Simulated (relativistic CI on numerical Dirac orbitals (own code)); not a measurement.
# Np⁵⁺: M4,5 absorption edge

Computed with this model: Dirac-Coulomb-Breit CI, KLI orbitals optimised for each configuration, a model potential for QED, valence Slater integrals scaled by 0.8, multiplet model of core-to-valence dipole absorption; configurations [Rn] 5f2 → [Ar] 3d9 4s2 4p6 4d10 4f14 5s2 5p6 5d10 5f3 6s2 6p6; 80 K; Lorentzian 3 eV and Gaussian 0.5 eV FWHM. Energies are those of the free ion, without screening or charge transfer. The branching ratio is the share of the lower-energy edge in the whole absorption, uncertain by about 0.02 where the edges overlap. S is read from ⟨S²⟩ = S(S + 1).

free ion: ground-state S = 0.92, centroid 3726.66 eV, branching ratio 0.696. Peaks (eV, height): 3671.0 (100), 3853.5 (36).

The statistical ratio of this edge is 3/5 = 0.600. Values above it arise where the holes sit mainly in the j = l + 1/2 valence subshell or the ground state has high spin; values below it where core-valence Coulomb terms move weight to the upper edge, as in nearly empty shells. At deep edges of heavy elements the radial integrals of the two core levels differ, which raises the baseline.

Strongest unbroadened transitions for free ion:

```csv
Energy (eV),Relative strength
3670.03,7.2
3670.75,35.5
3670.88,11.2
3670.98,43.5
3671.10,15.2
3671.29,12.5
3671.41,100.0
3671.45,26.0
3671.54,23.2
3671.92,19.9
3852.14,18.4
3852.86,33.4
3853.17,14.7
3853.62,7.9
3853.95,17.1
3854.08,11.0
3854.90,17.7
3855.48,7.7
```
